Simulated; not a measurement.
Results of a calculation; reference values are marked as such.
All-electron atom: No IV in [Rn] 5f13. Code: a radial shooting solver on a logarithmic mesh with Libxc functionals. Model: Dirac Kohn-Sham, LDA (Slater exchange, VWN5 correlation), spin-unpolarised, spherical densities, finite nucleus; open shells are shared between the two j in proportion to 2j + 1; Fermi nuclear charge, rms radius 5.9 fm (estimated from 0.836 A^(1/3) + 0.57 fm).

Normalised radial functions P(r) = r R(r) (large component), r in bohr:

```
   r/bohr * 5f5/2 (the largest magnitude, 1.07, reaches the edge; | marks zero)
 0.001029                             *
 0.001372                             *
 0.001845                             *
  0.00246                             *
 0.003308                             *
 0.004447                             *
 0.005931                             *
 0.007975                             *
  0.01072                             *
   0.0143                             *
  0.01923                             *
  0.02585                             *
  0.03448                             *
  0.04635                             |*
  0.06182                             |  *
  0.08312                             |    *
   0.1117                             |        *
    0.149                             |            *
   0.2004                             |              *
   0.2694                             |         *
   0.3593                            *|
   0.4831             *               |
   0.6495   *                         |
   0.8663  *                          |
    1.165        *                    |
    1.553                *            |
    2.089                      *      |
    2.808                          *  |
    3.745                            *|
    5.035                             *
```

5f5/2: eigenvalue -38.008 eV, 1 radial node at r = 0.354 bohr, <r> = 0.994 bohr, 90 % of the charge inside 1.57 bohr.

Timing: the calculation behind this took 0.21 s (wall time) on one thread (processor not recorded).
